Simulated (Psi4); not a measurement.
Psi4 was given this input:
```
memory 2 GB

molecule {
1 2
Cl   -1.61661384   -1.23096321    0.93274935
B    -0.92672809   -0.08648054   -0.07001120
Cl   -1.65821554    0.92536222   -1.18015171
B     0.92672809    0.08648054    0.07001120
Cl    1.81616846   -0.89455649   -0.94870065
Cl    1.45866093    1.20015748    1.19610301
}

set {
  basis sto-3g
  reference uhf
  freeze_core true
  mp2_type conv
  scf_type pk
  puream true
  d_convergence 1e-8
}

energy('ccsd(t)')
print_variables()
```

Problem. What does this run give for the number of basis functions, MP2 correlation energy, total energy, coupled-cluster correlation energy (without the perturbative part), nuclear repulsion energy?

Solution. 
- number of basis functions: 46
- MP2 correlation energy: -0.1341 Eh
- total energy: -1867.0202 Eh
- coupled-cluster correlation energy (without the perturbative part): -0.1518 Eh
- nuclear repulsion energy: 431.9234 Eh

These values belong to the state on which the SCF converged, which isn't shown to be the lowest.
